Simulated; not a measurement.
Values are calculated unless marked as measured or tabulated.
Q: Ra LX, configuration [Ar] 3d10 4s1. Level of theory: scalar-relativistic Kohn-Sham, exchange-only LDA, spin-polarised, spherical densities, point nucleus; open shells are filled with parallel spins first (spin-orbit coupling, left out, can overturn this in heavy ions) (a radial shooting solver on a logarithmic mesh with Libxc functionals). Some entries of the table are withheld. Estimate them.

orbital  occ.  eigenvalue (hartree)  <r^2> (bohr^2)
1s up       1             -3959.366       0.0002960
1s down     1             -3959.292       0.0002960
2s up       1             -832.1972        0.004430
2s down     1             -832.1528        0.004430
2p up       3             -721.6742        0.003872
2p down     3             -721.6321        0.003872
3s up       1             -296.1939         0.02741
3s down     1             -296.1212         0.02739
3p up       3             -264.8097         0.02856
3p down     3             -264.7305         0.02853
3d up       5             -237.1881         0.02329
3d down     5             -237.1197         0.02327
4s up       1             -147.9143          0.1037
4s down     0             -147.3922          0.1034
4p up       0             -135.9345             (1)
4p down     0             -135.3967             (2)
5s up       0             -88.51977             (3)
5s down     0             -88.15989             (4)

A: 
(1) 4p up <r^2> (bohr^2): 0.1117
(2) 4p down <r^2> (bohr^2): 0.1115
(3) 5s up <r^2> (bohr^2): 0.2827
(4) 5s down <r^2> (bohr^2): 0.2841

Cost: the run behind this took 0.2 s on one thread (processor not recorded).
